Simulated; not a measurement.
Results of a calculation; reference values are marked as such.
Ti4+, configuration [Ne] 3s2 3p4 4p2 (not the ground configuration). Level of theory: non-relativistic Kohn-Sham, PBE, spin-polarised, spherical densities, point nucleus; open shells are filled with parallel spins first (a radial shooting solver on a logarithmic mesh with Libxc functionals).

Unscreened Slater integrals over Kohn-Sham orbitals (hartree). They are taken over the spin-up orbitals. Empty in this configuration: 3d.

integral,value
"F0(4p,4p)",0.37445
"F2(4p,4p)",0.20081
"F0(4p,3p)",0.47331
"F2(4p,3p)",0.12788
"G0(4p,3p)",0.033460
"G2(4p,3p)",0.040763
"F0(4p,3s)",0.47513
"G1(4p,3s)",0.039021
"F0(4p,2p)",0.53044
"F2(4p,2p)",0.051138
"G0(4p,2p)",0.018828
"G2(4p,2p)",0.020626
"F0(4p,3d)",0.47013
"F2(4p,3d)",0.13254
"G1(4p,3d)",0.045605
"G3(4p,3d)",0.044387
"F0(3p,3p)",0.92255
"F2(3p,3p)",0.46932
"F0(3p,3s)",0.93605
"G1(3p,3s)",0.62540
"F0(3p,2p)",1.2408
"F2(3p,2p)",0.25874
"G0(3p,2p)",0.10389
"G2(3p,2p)",0.10839
"F0(3p,3d)",0.90218
"F2(3p,3d)",0.44605
"G1(3p,3d)",0.54190
"G3(3p,3d)",0.33945
"F0(3s,3s)",0.95094
"F0(3s,2p)",1.2563
"G1(3s,2p)",0.10952
"F0(3s,3d)",0.91619
"G2(3s,3d)",0.42124
"F0(2p,2p)",3.1508
"F2(2p,2p)",1.4794
"F0(2p,3d)",1.1823
"F2(2p,3d)",0.24835
"G1(2p,3d)",0.18779
"G3(2p,3d)",0.10662
"F0(3d,3d)",0.88985
"F2(3d,3d)",0.44017
"F4(3d,3d)",0.28022

Derived for the open shells (J is the average intra-shell exchange parameter used in DFT+U). 3p: J = F2/5 = 0.09386 hartree; in LS coupling 1D lies 6 F2/25 = 0.1126 hartree above 3P. 4p: J = F2/5 = 0.04016 hartree; in LS coupling 1D lies 6 F2/25 = 0.04819 hartree above 3P.

The run behind this needed 0.12 s of wall time on one thread (processor not recorded).
